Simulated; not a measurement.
Consider the cleavage of the Si–Al bond: `O[SiH2][Al]([OH])[OH]` + `N=C(N)S` → `N=C(S)N[SiH2]O` + `[OH][AlH][OH]`.

Program: an electronic-structure code. Geometries: PBE0-D4/def2-TZVP. ΔE: electronic, gas phase. CCSD(T)/CBS adds triple-zeta CCSD(T) − MP2 to the extrapolated MP2 energy (def2 sets, frozen cores). This one scheme is used for every species. Functionals use def2-TZVPP. Each species was taken in one conformer, which may not be the lowest.

| level | ΔE (eV) |
| --- | --- |
| r2SCAN-D4 | -0.61 |
| ωB97X-V | -0.64 |
| MP2/def2-QZVPP | -0.79 |
| MP2/CBS(def2) | -0.78 |

Problem. What does CCSD(T)/CBS give? (An estimate is asked.)

Solution. The calculation gave: -0.68 eV. The listed levels differ from it by 0.07, 0.04, -0.11, -0.10 eV.

Largest T1 diagnostic among the species: 0.014.

The D4 term adds −0.06 eV with B3LYP and −0.03 eV with PBE0; it sums over pairs of atoms, weighted by their polarisabilities, and B3LYP, whose exchange is more repulsive, gets the larger term. From PBE to PBE0 (25 % exact exchange), in def2-TZVPP and without D4, ΔE moves by −0.08 eV.

B3LYP here is the variant with VWN-RPA as its local correlation; programs differ in this.

CCSD(T)/CBS has its own doubt, a few kJ/mol and more with outer-core shells, so smaller differences from it don't rank the levels.

Wall-clock times of runs on species here (6 to 12 atoms): PBE0-D4/def2-TZVPP single point (4 runs), 0.45 to 2.5 s each on 2 to 4 threads, plus one NVIDIA H100 GPU for one of the runs; CCSD(T)/def2-QZVPP single point, 23 s on 4 threads. They ran on various AMD EPYC, Arm Neoverse and Intel Xeon processors. The hosts and some GPUs were shared with other jobs. The program was a development build.
